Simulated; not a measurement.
`F[C]1(S)[O][GeH2]1` + H₂ → `F[CH]1[O][GeH2]1` + H₂S  (hydrogenolysis of a C–S bond)

Computed with an electronic-structure code on PBE0-D4/def2-TZVP structures; ΔE is electronic, products minus reactants. CBS: MP2 limit from def2 TZ/QZ plus the TZ coupled-cluster correction, frozen cores. This one scheme is used for every species. DFT in def2-TZVPP. For Ge outer-core shells are correlated without core-valence functions, which leaves a few kJ/mol of doubt a bond. Scalar relativity is left out up to krypton. Each species was taken in one conformer, which may not be the lowest.

CCSD(T)/CBS gives -58.2 kJ/mol.

(1) Another level gave -51.7 kJ/mol. Which?
A. B2PLYP/def2-TZVPP
B. ωB97M-V/def2-TZVPP
C. r2SCAN-D4/def2-TZVPP
D. CCSD/def2-TZVPP

Largest T1 diagnostic among the species: 0.015.

## Answers

(1) C. r2SCAN-D4 -51.7, B2PLYP -62.7, ωB97M-V -58.3, CCSD/def2-TZVPP -70.0 kJ/mol.

In def2-TZVPP, CCSD(T) changes the Hartree–Fock value by +26.3 kJ/mol (the triples alone add +7.6 kJ/mol) and MP2 changes it by +35.1 kJ/mol. From PBE to PBE0 (25 % exact exchange), in def2-TZVPP and without D4, ΔE moves by −7.7 kJ/mol. The D4 term adds +11.0 kJ/mol with B3LYP and +5.8 kJ/mol with PBE0; it sums over pairs of atoms, weighted by their polarisabilities, and B3LYP, whose exchange is more repulsive, gets the larger term.

B3LYP here is the variant with VWN-RPA as its local correlation; programs differ in this.

CCSD(T)/CBS has its own doubt, a few kJ/mol and more with outer-core shells, so smaller differences from it don't rank the levels.

Wall-clock times of runs on species here (2 to 8 atoms): B97M-V/def2-TZVPP single point (3 runs), 0.15 to 3.5 s each; r2SCAN-D4/def2-TZVPP single point (4 runs), 0.2 to 4.6 s each; wB97M-V/def2-TZVPP single point (4 runs), 0.15 to 11 s each; CCSD(T)/def2-TZVPP single point (4 runs), 0.1 s to 2.4 min each. They ran on 2 to 4 threads of Arm Neoverse V1 (where recorded). Some hosts were shared, and the program was a development build.
